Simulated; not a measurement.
All-electron atom: Ag4+ in [Ar] 3d10 4s2 4p5 4d7 5p1 (not the ground configuration).

All-electron calculation, scalar-relativistic Kohn-Sham, r2SCAN, spin-unpolarised, spherical densities, finite nucleus; meta-GGA in the generalised Kohn-Sham scheme; Fermi nuclear charge, rms radius 4.5454 fm. Program: a radial shooting solver on a logarithmic mesh with Libxc functionals.

Energy parts (eV):
| part | energy |
|---|---|
| total | -144470.204 |
| kinetic | 150100.074 |
| electron-nucleus | -346377.316 |
| Hartree | 55806.443 |
| exchange-correlation | -3999.404 |

Orbitals (lengths in bohr, moments of r in powers of bohr):
orbital  occ.  eigenvalue (eV)      <r>
1s          2        -25450.20  0.03111
2s          2        -3820.988   0.1348
2p          6        -3431.739   0.1177
3s          2        -762.6338   0.3675
3p          6        -633.7203   0.3668
3d         10        -430.9926   0.3454
4s          2        -162.6466   0.8957
4p          5        -124.1104   0.9659
4d          7         -67.1789    1.158
4f          0         -20.1362    2.517
5s          0         -45.5242    2.140
5p          1         -36.1413    2.436
5d          0         -23.5034    3.150

The highest occupied level is 5p at -36.141 eV. The configuration is held as typed, so some empty levels lie below it. The electron density at the nucleus is 1.493e+05 e/bohr^3 (large components only). The density falls to 0.001 e/bohr^3 at r = 3.57 bohr. Summed over all electrons, <r^2> = 27.49 bohr^2, which gives a Langevin (diamagnetic) susceptibility term of -21.8 x 10^-6 cm^3/mol.

Time and hardware: the run behind this took 0.1 s of wall time on one thread (processor not recorded).
